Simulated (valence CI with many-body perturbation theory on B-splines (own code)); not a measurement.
# E1 line list for At IV

Computed by configuration interaction combined with many-body perturbation theory (CI+MBPT): four valence electrons over a frozen Dirac-Fock core [Xe] 4f14 5d10, a basis of 11 s, 11 p, 10 d, 8 f, 5 g, 2 h functions for each j, with the one-electron correlation potential Σ1 (screened to all orders), the two-electron term Σ2, the three-electron term Σ3, Breit, model QED; selected single and double excitations, second order for the rest, scaled by the run's own slope (own B-spline code, finite nucleus).

No measured levels were compared; by estimate levels hold to about 250 cm⁻¹ or 0.2 % of their energy and the worst to 1 %, as in measured heavy ions of charge 2 to 7; those with d or f electrons hold less well. Among the levels kept, up to 390 cm⁻¹ of a level comes from second order outside the variational space, and about a tenth of that is noise between levels of different J, which matters for small intervals. The list stops below the first excitations out of the core.

Lines 101 to 150 of 493 in falling wavelength, among levels below 233101 cm⁻¹, chosen from the strongest by gf and those to the six lowest levels. Wavelengths and rates use the calculated energies, so an error of 300 cm⁻¹ moves a line at 3901 Å by 1.2 % and its rate by three times that or more. Electric multipoles are in the length gauge, E1 and E2 with the static RPA response of the core. Weak lines are less certain than strong ones. Lines between different terms over intervals too small for the method are left out, as are lines whose strength nearly cancels. Where a level lies close to another of its J and parity, the split of strength between their lines is uncertain. The highest levels of a list are the least certain.

Levels are named by their leading jj configuration (3d3/2^4 stands for four electrons in 3d with j = 3/2), which in mixed levels can hold well under half, so a name can repeat and another be missing.

```tsv
λ vac (Å)	Upper	Lower	A (s⁻¹)	S (a.u.) with core polarisation	S without
3901	(6s^2 6p1/2 7p1/2) J=0	(6s^2 6p1/2 6d3/2) J=1	1.38e+08	4.03e+00	4.06e+00
3886	(6s^2 6p3/2 7p1/2) J=1	(6s^2 6p3/2 6d3/2) J=0	1.21e+07	1.05e+00	1.06e+00
3879	(6s^2 6p3/2 7p1/2) J=1	(6s^2 6p3/2 6d3/2) J=1	9.01e+06	7.79e-01	7.66e-01
3792	(6s^2 6p3/2 7p1/2) J=2	(6s^2 6p3/2 6d3/2) J=1	2.03e+07	2.74e+00	2.81e+00
3771	(6s^2 6p3/2 7p1/2) J=1	(6s^2 6p3/2 6d3/2) J=2	5.56e+07	4.42e+00	4.45e+00
3689	(6s^2 6p3/2 7p1/2) J=2	(6s^2 6p3/2 6d3/2) J=2	2.55e+07	3.16e+00	3.14e+00
3678	(6s^2 6p3/2 7p3/2) J=3	(6s^2 6p3/2 6d5/2) J=3	2.21e+06	3.79e-01	3.59e-01
3670	(5f5/2 6s^2 6p3/2) J=3	(6s^2 6p3/2 6d3/2) J=2	2.39e+07	4.08e+00	4.32e+00
3658	(5f7/2 6s^2 6p1/2) J=3	(6s 6p1/2 6p3/2^2) J=3	1.32e+06	2.23e-01	2.31e-01
3627	(6s^2 6p1/2 7p1/2) J=1	(6s^2 6p1/2 7s) J=1	1.29e+08	9.12e+00	9.49e+00
3615	(5f7/2 6s^2 6p1/2) J=3	(6s^2 6p1/2 6d5/2) J=2	4.61e+07	7.53e+00	7.97e+00
3578	(5f7/2 6s^2 6p3/2) J=2	(6s^2 6p3/2 6d5/2) J=1	3.19e+07	3.60e+00	3.85e+00
3544	(6s 6p1/2^2 6d3/2) J=1	(6s 6p3/2^3) J=2	7.08e+04	4.67e-03	4.96e-03
3543	(6s 6p3/2^3) J=2	(6s^2 6p1/2 7p1/2) J=1	5.27e+05	5.78e-02	5.84e-02
3533	(6s^2 6p1/2 7p1/2) J=1	(6s^2 6p1/2 7s) J=0	6.30e+07	4.11e+00	4.30e+00
3498	(5f7/2 6s^2 6p1/2) J=4	(6s 6p1/2 6p3/2^2) J=3	3.69e+07	7.02e+00	7.47e+00
3481	(5f5/2 6s^2 6p1/2) J=2	(6s 6p1/2 6p3/2^2) J=3	3.32e+07	3.46e+00	3.47e+00
3442	(5f5/2 6s^2 6p1/2) J=2	(6s^2 6p1/2 6d5/2) J=2	1.11e+05	1.11e-02	8.68e-03
3436	(6s^2 6p3/2 7p3/2) J=2	(6s^2 6p3/2 6d5/2) J=3	1.30e+08	1.30e+01	1.30e+01
3362	(6s^2 6p3/2 7p1/2) J=2	(6s^2 6p3/2 6d3/2) J=3	1.13e+08	1.06e+01	1.06e+01
3347	(5f5/2 6s^2 6p3/2) J=3	(6s^2 6p3/2 6d3/2) J=3	9.31e+06	1.21e+00	1.29e+00
3326	(6s^2 6p3/2 7p1/2) J=1	(6s^2 6p3/2 7s) J=2	1.04e+08	5.68e+00	5.98e+00
3324	(6s^2 6p3/2 7p3/2) J=0	(6s^2 6p3/2 6d5/2) J=1	3.28e+08	5.95e+00	5.98e+00
3323	(5f5/2 6s^2 6p1/2) J=2	(6s^2 6p1/2 6d3/2) J=1	6.75e+07	6.11e+00	6.41e+00
3318	(6s^2 6p1/2 7p3/2) J=1	(6s^2 6p1/2 6d5/2) J=2	1.12e+08	6.05e+00	6.03e+00
3299	(5f5/2 6s^2 6p3/2) J=4	(6s^2 6p3/2 6d5/2) J=3	9.37e+07	1.49e+01	1.59e+01
3288	(6s^2 6p3/2 7p1/2) J=1	(6s^2 6p3/2 7s) J=1	1.43e+08	7.52e+00	7.70e+00
3279	(6s^2 6p1/2 8p1/2) J=1	(6s 6p3/2^3) J=2	7.10e+05	3.71e-02	3.68e-02
3279	(6s 6p3/2^3) J=1	(6s^2 6p1/2 7p3/2) J=1	1.29e+06	6.71e-02	6.81e-02
3262	(6s^2 6p3/2 7p1/2) J=2	(6s^2 6p3/2 7s) J=2	1.48e+08	1.27e+01	1.32e+01
3247	(5f5/2 6s^2 6p3/2) J=3	(6s^2 6p3/2 7s) J=2	1.57e+06	1.86e-01	2.05e-01
3226	(6s^2 6p3/2 7p1/2) J=2	(6s^2 6p3/2 7s) J=1	4.89e+07	4.05e+00	4.28e+00
3217	(5f7/2 6s^2 6p3/2) J=3	(6s^2 6p3/2 6d3/2) J=2	1.10e+07	1.26e+00	1.37e+00
3207	(6s^2 6p1/2 7p3/2) J=1	(6s^2 6p1/2 6d3/2) J=1	8.53e+06	4.17e-01	4.08e-01
3184	(5f7/2 6s^2 6p3/2) J=4	(6s^2 6p3/2 6d3/2) J=3	7.20e+07	1.03e+01	1.11e+01
3176	(6s^2 6p1/2 7p3/2) J=2	(6s 6p1/2 6p3/2^2) J=3	3.59e+07	2.84e+00	2.80e+00
3166	(6s 6p3/2^3) J=1	(5f5/2 6s^2 6p1/2) J=2	1.32e+06	6.20e-02	6.03e-02
3143	(6s^2 6p1/2 7p3/2) J=2	(6s^2 6p1/2 6d5/2) J=2	6.74e+06	5.16e-01	5.31e-01
3118	(5f5/2 6s^2 6p3/2) J=2	(6s^2 6p3/2 6d3/2) J=1	6.42e+07	4.80e+00	5.15e+00
3083	(6s^2 6p1/2 7p1/2) J=0	(6s^2 6p1/2 7s) J=1	2.54e+08	3.67e+00	3.86e+00
3080	(5f7/2 6s^2 6p3/2) J=2	(6s^2 6p3/2 6d5/2) J=3	8.17e+06	5.89e-01	5.25e-01
3048	(5f5/2 6s^2 6p3/2) J=2	(6s^2 6p3/2 6d3/2) J=2	2.50e+07	1.75e+00	1.89e+00
3044	(6s^2 6p1/2 7p3/2) J=2	(6s^2 6p1/2 6d3/2) J=1	1.94e+07	1.35e+00	1.48e+00
2965	(5f7/2 6s^2 6p3/2) J=3	(6s^2 6p3/2 6d3/2) J=3	4.07e+07	3.67e+00	3.85e+00
2949	(6s^2 6p3/2 7p3/2) J=1	(6s^2 6p3/2 6d3/2) J=0	6.99e+07	2.66e+00	2.76e+00
2945	(6s^2 6p3/2 7p3/2) J=1	(6s^2 6p3/2 6d3/2) J=1	2.33e+07	8.81e-01	8.46e-01
2908	(6s^2 6p3/2 7p3/2) J=3	(6s^2 6p3/2 6d3/2) J=2	2.25e+07	1.91e+00	1.97e+00
2907	(6s 6p1/2^2 6d3/2) J=1	(6s^2 6p3/2 6d5/2) J=1	1.11e+05	4.04e-03	4.09e-03
2904	(5f5/2 6s^2 6p3/2) J=1	(6s^2 6p3/2 6d3/2) J=0	2.07e+07	7.49e-01	8.42e-01
2900	(5f5/2 6s^2 6p3/2) J=1	(6s^2 6p3/2 6d3/2) J=1	1.37e+08	4.96e+00	5.20e+00
```

Cost: the calculation behind this took 4.4 min of wall time on one thread of Intel Xeon at 2.3 GHz. The host was shared with other jobs.
